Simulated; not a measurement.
Question: Charge is removed step by step from the 3d5/2 level of neutral dubnium, starting from [Ar] 3d(3/2: 4, 5/2: 6) 4s2 4p6 4d10 4f14 5s2 5p6 5d10 5f14 6s2 6p6 6d3 7s2. Level of theory: Dirac Kohn-Sham, LDA (Slater exchange, Perdew-Wang correlation), spin-unpolarised, spherical densities, point nucleus; open shells fill j = l - 1/2 first (a radial shooting solver on a logarithmic mesh with Libxc functionals). At the starting occupation the eigenvalue is -5074.0 eV. Estimate the energy to remove one whole electron from this level, the eigenvalue at the end, and how far E(n) bends from a straight line.

Answer: Delta-SCF 5129.4 eV; final eigenvalue -5185.4 eV; the deviation from the straight line is -13.925 eV at 0.5 electron removed, the largest on the grid computed. Slater's transition state (half an electron removed) gives 5129.2 eV. Integrating minus the eigenvalue over the occupation (Janak's theorem) gives 5129.4 eV. The mean slope of the eigenvalue, de/dn, is 111 eV per electron.

Run times: 11 timed runs behind this took 0.21 to 0.23 s of wall time each (median 0.22 s), on one thread (processor not recorded).
